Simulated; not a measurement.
The structure below was handed to an optimiser as a first guess. C2H10Si2 (intended: SMILES C[SiH2]C[SiH3]), positions of C1 and Si2 exchanged.

```xyz
14

C     -0.8503     0.3755    -0.8271
Si    -1.8206    -0.6035     0.4336
C      0.9442    -0.1481    -0.8180
Si     1.7505     0.3375     0.7959
H     -1.4468    -0.3747     1.4523
H     -1.7023    -1.6875     0.2301
H     -2.8933    -0.3293     0.3659
H     -0.9522     1.8111    -0.5257
H     -1.4132     0.1209    -2.1611
H      1.4736     0.3543    -1.6533
H      1.0101    -1.2476    -0.9498
H      1.1033    -0.3717     1.9092
H      1.6225     1.7891     0.9931
H      3.1745    -0.0260     0.7549
```
Charge 0, spin multiplicity 1.

Method: PBE0/def2-TZVP, restricted.

After 11 energy evaluations the energy has fallen by 243.0 kcal/mol and it rearranges, SMILES [SiH3]CC[SiH3]. Against the start: Newly counted as bonds: C1–C3 (1.87 → 1.53 Å), C1–H8 (1.47 → 1.10 Å), C1–H9 (1.47 → 1.10 Å). The end point (C2): minimum.

Final geometry:
Bond lengths (Å): C1–Si2 1.882, C1–C3 1.534, C1–H8 1.096, C1–H9 1.097, Si2–H5 1.487, Si2–H6 1.489, Si2–H7 1.488, C3–Si4 1.882, C3–H10 1.097, C3–H11 1.096, Si4–H12 1.487, Si4–H13 1.489, Si4–H14 1.488; angles (°): Si2–C1–C3 116.1, Si2–C1–H8 107.8, Si2–C1–H9 106.3, C3–C1–H8 110.5, C3–C1–H9 109.9, H8–C1–H9 105.6, C1–Si2–H5 111.9, C1–Si2–H6 110.1, C1–Si2–H7 109.6, H5–Si2–H6 108.2, H5–Si2–H7 108.3, H6–Si2–H7 108.7, C1–C3–Si4 116.1, C1–C3–H10 109.9, C1–C3–H11 110.5, Si4–C3–H10 106.4, Si4–C3–H11 107.8, H10–C3–H11 105.6, C3–Si4–H12 111.8, C3–Si4–H13 110.1, C3–Si4–H14 109.6, H12–Si4–H13 108.2, H12–Si4–H14 108.3, H13–Si4–H14 108.7.

Another start of this set ends 16.5 kcal/mol lower at this level (the intended structure, SMILES C[SiH2]C[SiH3]; C1). Bonds are judged by distance (1.2 times the sum of covalent radii, 1.32 for bridging hydrogen, 1.5 where pieces are held stiffly; atoms across a flat four-ring of two O, N, S or halogen bridges, and doubly bridged s-block atoms, are not joined).
